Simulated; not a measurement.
Results of a calculation; reference values are marked as such.
Isoelectronic series with 85 electrons, all held in the configuration [Hg] 6p5, which need not be the ground one along the series. Level of theory: scalar-relativistic Kohn-Sham, LDA (Slater exchange, Perdew-Wang correlation), spin-polarised, spherical densities, finite nucleus; open shells are filled with parallel spins first (spin-orbit coupling, left out, can overturn this in heavy ions); Fermi nuclear charge, rms radius of each element as measured or else 0.836 A^(1/3) + 0.57 fm (a radial shooting solver on a logarithmic mesh with Libxc functionals). Total energies (hartree) and orbital eigenvalues (eV):

At: E (hartree) -22848.0044; 6p down -6.5972; 6p up -7.0697
Rn+: E (hartree) -23534.7540; 6p down -15.8727; 6p up -16.4069
Fr2+: E (hartree) -24234.9703; 6p down -26.7358; 6p up -27.3231
Ra3+: E (hartree) -24948.3824; 6p down -38.9576; 6p up -39.5926
Ac4+: E (hartree) -25675.4424; 6p down -52.4110; 6p up -53.0901
Th5+: E (hartree) -26415.4988; 6p down -67.0159; 6p up -67.7365
Pa6+: E (hartree) -27170.0000; 6p down -82.7159; 6p up -83.4760
U7+: E (hartree) -27937.4116; 6p down -99.4715; 6p up -100.2695
Np8+: E (hartree) -28720.0800; 6p down -117.2509; 6p up -118.0856
Pu9+: E (hartree) -29515.7400; 6p down -136.0317; 6p up -136.9022

Cost: 10 timed runs behind this took 0.27 to 0.31 s of wall time each (median 0.29 s), on one thread (processor not recorded).
